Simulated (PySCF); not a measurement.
Unrelated species, one level of theory. Method used: TDDFT PBE0/def2-SVPD, vertical, gas phase, core orbitals frozen in the response in PySCF. Geometries: GFN2-xTB; one conformer of each isolated species. Triplets are in the Tamm–Dancoff approximation. Ions are computed without counter-ions or solvent.

Question: Rank by computed LUMO energy, highest first.
A. `C(#CC(=C(F)F)F)C(=O)[O-]`
B. `[SiH3]C=C=S`
C. `CPC1=CC=C(F)C=C1`
D. `c1ccsc1[PH2+]C`
E. `CC(=O)CSC1=C(F)C1`
F. `FC(F)(F)CC1=CC=CN1`

Answer: A (2.65 eV), F (0.39 eV), C (-0.71 eV), E (-1.04 eV), B (-2.13 eV), D (-5.67 eV).

```csv
SMILES,LUMO (eV),gap (eV),T1 (eV),first f ≥ 0.01 (nm),f (S1),S1 mainly
O=C([O-])C#CC(F)=C(F)F,2.65,5.13,3.09,282,0.000,H→L+1 (89%)
FC(F)(F)Cc1ccc[nH]1,0.39,6.74,4.29,216,0.023,H→L (76%)
CPc1ccc(F)cc1,-0.71,5.92,3.93,234,0.008,H→L (90%)
CC(=O)CSC1=C(F)C1,-1.04,5.42,3.62,207,0.002,H→L (73%)
[SiH3]C=C=S,-2.13,4.57,2.48,187,0.000,H→L (100%)
C[PH2+]c1cccs1,-5.67,5.91,3.57,240,0.142,H→L (88%)
```

H and L stand for HOMO and LUMO.

- `O=C([O-])C#CC(F)=C(F)F`: Löwdin shares by element: HOMO oxygen 63%, carbon 20% or more (atoms not listed hold the other 17%); LUMO carbon 76% or more (atoms not listed hold the other 24%).
- `FC(F)(F)Cc1ccc[nH]1`: Löwdin shares by element: HOMO carbon 80% or more (atoms not listed hold the other 20%); LUMO carbon 24% or more, hydrogen 20% or more (atoms not listed hold the other 56%).
- `CPc1ccc(F)cc1`: Löwdin shares by element: HOMO phosphorus 39%, carbon 31% or more (atoms not listed hold the other 30%); LUMO carbon 70% or more (atoms not listed hold the other 30%).
- `CC(=O)CSC1=C(F)C1`: Löwdin shares by element: HOMO carbon 43% or more, sulfur 33% (atoms not listed hold the other 25%); LUMO carbon 42% or more, oxygen 31%, sulfur 11% (atoms not listed hold the other 17%).
- `[SiH3]C=C=S`: Löwdin shares by element: HOMO carbon 47%, sulfur 44%; LUMO carbon 48%, sulfur 38%, silicon 6%.
- `C[PH2+]c1cccs1`: Löwdin shares by element: HOMO carbon 72% or more, sulfur 10% (atoms not listed hold the other 18%); LUMO carbon 51% or more, sulfur 17% (atoms not listed hold the other 32%).

Time and hardware: 6 timed runs behind this (TDDFT PBE0/def2-SVPD; inputs of 8 to 17 atoms) took 12 to 86 s of wall time each (median 62 s), on one thread of various Arm Neoverse processors (where recorded). Some hosts were shared with other jobs, which can slow a run.
